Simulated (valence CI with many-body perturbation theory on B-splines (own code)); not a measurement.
**Sg2+ in three bases**

Calculated by relativistic CI+MBPT: four valence electrons over a frozen Dirac-Fock core [Rn] 5f14, a basis of 7 s, 7 p, 8 d, 6 f, 4 g, 1 h functions for each j, with the one-electron correlation potential Σ1 (screened to all orders), the two-electron term Σ2, the three-electron term Σ3, Breit, model QED; selected single and double excitations, second order for the rest, scaled by the run's own slope (own B-spline code, finite nucleus).

No measured spectrum was set against this ion. As an estimate, terms of the open shell hold to 2 to 4 % of their energy, and close levels can change places; different configurations can be misplaced against each other by 1,000 to 8,000 cm⁻¹. Only levels of the ground parity were solved; by the run's estimate the other parity begins above the list, which can be wrong where configurations are misplaced.

The reference run has the lowest level 6d³7s ⁵F_1 and an ionisation energy of 25.5662 eV. Its largest variational space holds 19999 state functions.

Names give the largest LS component (configuration and term), which can be under half, so a name can repeat, a term be missing and a line seem to break the LS rules; names also repeat where a configuration has a term twice. Letters in brackets count levels of one name in rising energy.

Changed runs:
A. basis 6 s, 6 p, 5 d, 5 f, 1 g
B. basis 5 s, 5 p, 4 d, 4 f

Excitation energies of the reference run in cm⁻¹, and shifts in cm⁻¹:

| Level | Reference | A | B |
| --- | --- | --- | --- |
| 6d³7s ⁵F_2 [a] | 1856 | +0.6 | +97 |
| 6d⁴ ³P_0 | 2397 | +107 | -87 |
| 6d²7s² ³F_2 | 3933 | -64 | +110 |
| 6d³7s ³P_1 | 8058 | +0.7 | -156 |
| 6d³7s ⁵F_3 | 8352 | -64 | -77 |
| 6d³7s ⁵F_2 [b] | 8839 | -16 | +8.4 |
| 6d³7s ⁵F_4 | 12491 | -34 | +63 |
| 6d²7s² ³F_3 | 13205 | -56 | +181 |
| 6d⁴ ⁵D_0 | 15560 | +132 | +214 |
| 6d³7s ⁵F_5 | 15611 | +27 | +297 |
| 6d³7s ⁵P_2 [a] | 16249 | +67 | +351 |
| 6d³7s ⁵P_1 | 17072 | +97 | +201 |
| Ionisation energy (eV) | 25.5662 | -0.0300 | -0.0604 |

Timing: 3 timed runs behind this took 92 s to 2.4 min of wall time each, on one thread of Arm Neoverse V1. The hosts were shared, so the times are rough.
